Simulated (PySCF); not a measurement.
A survey of ¹⁷O NMR shifts

Method: GFN2-xTB structure, GIAO PBE0/pcSseg-1 shieldings, in PySCF 2.14.0 with density-fitted response routines (rapidly exchanging positions averaged, non-relativistic Hamiltonian, one computed conformer, gas phase).

Shieldings were converted by a linear fit to measured shifts: ¹⁷O: δ = 266.70 − 0.911σ (rms 10.7 ppm, 155 shifts, 12.2 ppm with the 3 outliers that the fit left out vs liquid water, solution or neat liquid). A few per cent of atoms miss by over 2 rms, more outside the fitted compound classes.

Question: Give the ¹⁷O shifts of `O=CO[C@@H]1CC(F)(F)OCO1`, `N#C[Si@@H](N)CC(=O)O`.

Answer: 
| compound | environment | δ (ppm) |
| --- | --- | --- |
| [O:1]=[CH:2][O:3][C@@H:4]1[CH2:5][C:6]([F:7])([F:8])[O:9][CH2:10][O:11]1 | O1: ester carbonyl oxygen | 357.7 |
| [O:1]=[CH:2][O:3][C@@H:4]1[CH2:5][C:6]([F:7])([F:8])[O:9][CH2:10][O:11]1 | O3: ester alkoxy oxygen | 182.9 |
| [O:1]=[CH:2][O:3][C@@H:4]1[CH2:5][C:6]([F:7])([F:8])[O:9][CH2:10][O:11]1 | O9: ether oxygen | 87.9 |
| [O:1]=[CH:2][O:3][C@@H:4]1[CH2:5][C:6]([F:7])([F:8])[O:9][CH2:10][O:11]1 | O11: ether oxygen | 58.0 |
| [N:1]#[C:2][Si@@H:3]([NH2:4])[CH2:5][C:6](=[O:7])[OH:8] | O7: carbonyl oxygen | 366.4 |
| [N:1]#[C:2][Si@@H:3]([NH2:4])[CH2:5][C:6](=[O:7])[OH:8] | O8: acid hydroxyl oxygen | 161.3 |

Question: Match the shifts 271.5, 221.5, 150.3, 12.1, -19.7 ppm to `CCCS(=O)(=O)C(F)(F)F`, `CC(C)(C)CCS[SiH2]O`, `Clc1cnc(Cl)o1`, `Fc1ccco1`, `C[C@@H](CCC[SiH3])[S@@](C)=O`.

Answer: 271.5: Clc1cnc(Cl)o1 (aromatic ring oxygen); 221.5: Fc1ccco1 (aromatic ring oxygen); 150.3: CCCS(=O)(=O)C(F)(F)F (S=O oxygen); 12.1: C[C@@H](CCC[SiH3])[S@@](C)=O (S=O oxygen); -19.7: CC(C)(C)CCS[SiH2]O (oxygen bonded to Si, H).

In solution the two oxygens of a carboxylic acid give one averaged line by proton exchange, and hydrogen bonding shields acid and N–H amide carbonyl oxygens by tens of ppm; neither is in these numbers.

Time and hardware: 7 timed runs behind this (PBE0/pcSseg-1 NMR shielding; inputs of 8 to 25 atoms) took 6.9 to 80 s of wall time each (median 44 s), on one thread of various Arm Neoverse processors (where recorded). Some hosts were shared with other jobs, which can slow a run.
